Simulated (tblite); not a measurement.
Give a GFN2-xTB geometry of InChI=1S/C6H3FS2/c7-6-3-5-4(9-6)1-2-8-5/h1-3H.

Z-matrix in Å and degrees, rows numbered from 1:
```
F 
C   1  1.3321
C   2  1.3554  1  125.95
C   3  1.4120  2  109.70  1   179.98
S   4  1.7246  3  134.70  2  -179.98
C   5  1.7311  4   90.52  3   179.93
C   6  1.3571  5  113.76  4     0.02
C   4  1.3886  3  114.29  2    -0.01
S   8  1.7325  4  111.52  3     0.03
H   3  1.0730  2  124.64  1    -0.01
H   6  1.0715  5  118.48  4  -179.96
H   7  1.0738  6  124.45  5  -180.00
```

S9 (thiophene-type sulfur) is bent (angle 89.2°). The C–C distances run from 1.355 Å (C2–C3, aromatic) to 1.412 Å (C3–C4, aromatic), a spread of 0.057 Å. The 5-membered ring C4–S5–C6–C7–C8 has internal angles of 90.5° to 113.8° (sum 540°, against 540° for a flat polygon); it is planar, 0.00 Å rms from its mean plane, widest ring torsion 0°. The 9 heavy atoms lie in one plane (0.001 Å rms).

Computed geometry: GFN2-xTB, gas phase.

Point group: Cs (tolerance 0.08 Å). Its GFN2-xTB frequencies are all real (lowest 135 cm⁻¹).

Wall times with 12 atoms in the input: GFN2-xTB geometry optimisation, 0.18 s; GFN2-xTB harmonic vibrations run, 0.7 s. They ran on one thread of Arm Neoverse N1. The times give a sense of scale, and aren't a controlled comparison. The hosts were shared with other jobs.
